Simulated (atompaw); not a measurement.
## PBE PAW (atompaw) dataset for Pa (Z = 91), scalar-relativistic all-electron reference.

- Element: protactinium
- Generator: atompaw 4.2.0.5
- Type: PAW
- Functional: PBE
- Relativity: scalar-relativistic
- Frozen core: [Xe] 4f14
- Valence charge: 23
- Reference configuration: 5d10 5f2 6s2 6p6 6d1 7s2 7p0
- Partial waves: 6s (bound): rc 2.15 bohr; 7s (bound): rc 2.95 bohr; 6p (bound): rc 2.90 bohr; 7p (bound, empty): rc 2.55 bohr; 5d (bound): rc 1.65 bohr; 6d (bound): rc 2.95 bohr; 5f (bound): rc 1.60 bohr; 5f channel at 0.4 Ry: rc 2.95 bohr
- Local potential: troulliermartins scheme with l = 4 at 1 Ry, radius 2.60 bohr
- Core correction: smooth core density matched at 2.10 bohr
- Augmentation charge: sinc compensation charge, radius 2.40 bohr; PAW radius 2.95 bohr; waves and projectors: custom polynom2 7 10 vanderbiltortho

Question: Estimate the cutoffs (Ry, on a coarse ladder) from which the occupation-weighted sum of valence levels, in a spherical-Bessel basis at the reference potential, stays within 10 and 1 mRy of its value at 400 Ry.

Answer: 230 Ry and over 300 Ry.

Question: What does a ghost test show?

Answer: Ghost state, extra bound levels that the all-electron valence spectrum of the same l lacks: p at -63.0 eV. A true bound ghost makes a file unfit for plane-wave use. The logarithmic derivative shows an extra or strongly shifted pseudo pole above the reference energy (s near 0.75 Ry).

Question: Is the overlap operator S = 1 + Σ q|β⟩⟨β| positive definite (Bessel basis up to 400 Ry)?

Answer: Yes: its lowest eigenvalue is 0.19 (f channel).

Question: Which valence shell sets the plane-wave cutoff?

Answer: 5f: its level needs 300 Ry to come within 1 mRy, against 180 Ry for 5d.

Run time: the atompaw run behind this took 11 s of wall time on one thread (processor not recorded).
